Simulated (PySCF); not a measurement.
Basis-set dependence of population analyses: `NB1SC=CS1`

Species: C₂H₄BNS₂.
Atom-mapped SMILES: `[NH2:1][B:2]1[S:3][CH:4]=[CH:5][S:6]1` (hydrogens: H7, H8 on N1; H9 on C4; H10 on C5)

PBE0 throughout (PySCF), one geometry, spherical d and f functions. Isolated species at its PBE0-D3(BJ)/def2-SVP geometry, gas phase. Atoms taken as equivalent share a column and are averaged.

Mulliken charges (e):

| basis | functions | N1 | B2 | S3/S6 | C4/C5 | H7/H8 | H9/H10 |
| --- | --- | --- | --- | --- | --- | --- | --- |
| STO-3G | 42 | -0.469 | +0.059 | +0.119 | -0.206 | +0.207 | +0.085 |
| 6-31G | 70 | -0.866 | +0.061 | +0.281 | -0.441 | +0.346 | +0.216 |
| pcSseg-0 | 70 | -0.844 | +0.550 | +0.001 | -0.477 | +0.340 | +0.282 |
| 6-31G* | 100 | -0.819 | +0.144 | +0.097 | -0.331 | +0.361 | +0.212 |
| cc-pVDZ | 112 | -0.053 | +0.041 | -0.051 | -0.104 | +0.108 | +0.053 |
| def2-SVP | 112 | -0.117 | +0.045 | -0.081 | -0.102 | +0.145 | +0.073 |
| aug-cc-pVDZ | 182 | +0.068 | +0.608 | -0.088 | +0.250 | -0.042 | -0.459 |
| 6-311+G(2d,p) | 202 | -0.699 | +0.439 | -0.109 | -0.148 | +0.252 | +0.134 |
| def2-TZVP | 222 | -0.475 | +0.158 | -0.101 | -0.133 | +0.248 | +0.145 |
| cc-pVTZ | 244 | -0.222 | +0.039 | -0.048 | -0.152 | +0.159 | +0.132 |
| IGLO-III | 268 | -0.503 | +0.233 | +0.059 | -0.227 | +0.206 | +0.097 |

IAO charges (e):

```json
{"basis": "STO-3G", "functions": "42", "N1": "-0.462", "B2": "-0.086", "S3/S6": "+0.204", "C4/C5": "-0.295", "H7/H8": "+0.226", "H9/H10": "+0.138"}
{"basis": "6-31G", "functions": "70", "N1": "-0.560", "B2": "-0.029", "S3/S6": "+0.107", "C4/C5": "-0.281", "H7/H8": "+0.285", "H9/H10": "+0.184"}
{"basis": "pcSseg-0", "functions": "70", "N1": "-0.519", "B2": "-0.040", "S3/S6": "+0.101", "C4/C5": "-0.282", "H7/H8": "+0.277", "H9/H10": "+0.183"}
{"basis": "6-31G*", "functions": "100", "N1": "-0.564", "B2": "-0.014", "S3/S6": "+0.122", "C4/C5": "-0.283", "H7/H8": "+0.278", "H9/H10": "+0.172"}
{"basis": "cc-pVDZ", "functions": "112", "N1": "-0.556", "B2": "-0.020", "S3/S6": "+0.122", "C4/C5": "-0.285", "H7/H8": "+0.279", "H9/H10": "+0.173"}
{"basis": "def2-SVP", "functions": "112", "N1": "-0.547", "B2": "-0.028", "S3/S6": "+0.128", "C4/C5": "-0.283", "H7/H8": "+0.275", "H9/H10": "+0.168"}
{"basis": "aug-cc-pVDZ", "functions": "182", "N1": "-0.586", "B2": "-0.013", "S3/S6": "+0.123", "C4/C5": "-0.289", "H7/H8": "+0.288", "H9/H10": "+0.178"}
{"basis": "6-311+G(2d,p)", "functions": "202", "N1": "-0.589", "B2": "-0.019", "S3/S6": "+0.133", "C4/C5": "-0.294", "H7/H8": "+0.288", "H9/H10": "+0.177"}
{"basis": "def2-TZVP", "functions": "222", "N1": "-0.586", "B2": "-0.019", "S3/S6": "+0.136", "C4/C5": "-0.296", "H7/H8": "+0.286", "H9/H10": "+0.176"}
{"basis": "cc-pVTZ", "functions": "244", "N1": "-0.584", "B2": "-0.014", "S3/S6": "+0.129", "C4/C5": "-0.293", "H7/H8": "+0.286", "H9/H10": "+0.177"}
{"basis": "IGLO-III", "functions": "268", "N1": "-0.592", "B2": "-0.023", "S3/S6": "+0.140", "C4/C5": "-0.298", "H7/H8": "+0.288", "H9/H10": "+0.177"}
```

Hirshfeld charges (e):

```json
{"basis": "STO-3G", "functions": "42", "N1": "-0.215", "B2": "+0.062", "S3/S6": "+0.012", "C4/C5": "-0.080", "H7/H8": "+0.116", "H9/H10": "+0.028"}
{"basis": "6-31G", "functions": "70", "N1": "-0.233", "B2": "+0.074", "S3/S6": "-0.045", "C4/C5": "-0.080", "H7/H8": "+0.139", "H9/H10": "+0.065"}
{"basis": "pcSseg-0", "functions": "70", "N1": "-0.236", "B2": "+0.065", "S3/S6": "-0.027", "C4/C5": "-0.085", "H7/H8": "+0.141", "H9/H10": "+0.057"}
{"basis": "6-31G*", "functions": "100", "N1": "-0.234", "B2": "+0.081", "S3/S6": "-0.052", "C4/C5": "-0.073", "H7/H8": "+0.138", "H9/H10": "+0.063"}
{"basis": "cc-pVDZ", "functions": "112", "N1": "-0.242", "B2": "+0.071", "S3/S6": "-0.029", "C4/C5": "-0.080", "H7/H8": "+0.138", "H9/H10": "+0.057"}
{"basis": "def2-SVP", "functions": "112", "N1": "-0.250", "B2": "+0.069", "S3/S6": "-0.019", "C4/C5": "-0.084", "H7/H8": "+0.138", "H9/H10": "+0.055"}
{"basis": "aug-cc-pVDZ", "functions": "182", "N1": "-0.264", "B2": "+0.087", "S3/S6": "-0.013", "C4/C5": "-0.093", "H7/H8": "+0.133", "H9/H10": "+0.060"}
{"basis": "6-311+G(2d,p)", "functions": "202", "N1": "-0.262", "B2": "+0.082", "S3/S6": "-0.013", "C4/C5": "-0.092", "H7/H8": "+0.134", "H9/H10": "+0.060"}
{"basis": "def2-TZVP", "functions": "222", "N1": "-0.262", "B2": "+0.084", "S3/S6": "-0.018", "C4/C5": "-0.088", "H7/H8": "+0.135", "H9/H10": "+0.060"}
{"basis": "cc-pVTZ", "functions": "244", "N1": "-0.260", "B2": "+0.084", "S3/S6": "-0.023", "C4/C5": "-0.086", "H7/H8": "+0.137", "H9/H10": "+0.060"}
{"basis": "IGLO-III", "functions": "268", "N1": "-0.270", "B2": "+0.083", "S3/S6": "-0.002", "C4/C5": "-0.094", "H7/H8": "+0.133", "H9/H10": "+0.057"}
```

Q: Which scheme is steadiest as the basis changes?

A: Largest range over the bases for any column: Hirshfeld 0.06 e, IAO 0.13 e, Mulliken 0.93 e. Hirshfeld charges move least and Mulliken charges most, counted in e. Without the minimal STO-3G basis the ranges are Hirshfeld 0.05, IAO 0.07, Mulliken 0.93 e.

Q: How much do the charges still move between the two largest bases, cc-pVTZ and IGLO-III?

A: At most, over all atoms: Mulliken 0.281 e, IAO 0.012 e, Hirshfeld 0.021 e.

Q: What do the same runs give for the total energy, the frontier levels and the dipole moment?

A: 
| basis | energy (Eh) | HOMO (eV) | LUMO (eV) | μ (D) |
| --- | --- | --- | --- | --- |
| STO-3G | -943.5080 | -3.06 | 4.35 | 1.64 |
| 6-31G | -954.0962 | -6.05 | 0.59 | 1.19 |
| pcSseg-0 | -952.9377 | -6.38 | 0.25 | 1.51 |
| 6-31G* | -954.1861 | -5.92 | 0.55 | 1.20 |
| cc-pVDZ | -954.2487 | -5.95 | 0.38 | 1.34 |
| def2-SVP | -953.8720 | -6.00 | 0.34 | 1.33 |
| aug-cc-pVDZ | -954.2648 | -6.13 | -0.32 | 0.99 |
| 6-311+G(2d,p) | -954.3018 | -6.11 | -0.27 | 1.00 |
| def2-TZVP | -954.3191 | -6.09 | 0.04 | 1.01 |
| cc-pVTZ | -954.3243 | -6.08 | 0.12 | 1.08 |
| IGLO-III | -954.3180 | -6.07 | 0.02 | 1.01 |

The dipole is fixed by the density alone, so its range of 0.65 D shows that the density itself changes with the basis, not only its division among atoms.

Timing: 11 timed runs behind this (inputs of 10 atoms) took 2.7 to 30 s of wall time each (median 9.2 s), on one thread of Arm Neoverse V2. For example: PBE0/STO-3G NMR shielding, 2.7 s; PBE0/6-31G NMR shielding, 5.6 s; PBE0/6-31G* NMR shielding, 8.5 s; PBE0/aug-cc-pVDZ NMR shielding, 18 s; PBE0/def2-TZVP NMR shielding, 24 s; PBE0/IGLO-III NMR shielding, 30 s. The times give a sense of scale, and aren't a controlled comparison. The hosts were shared with other jobs.
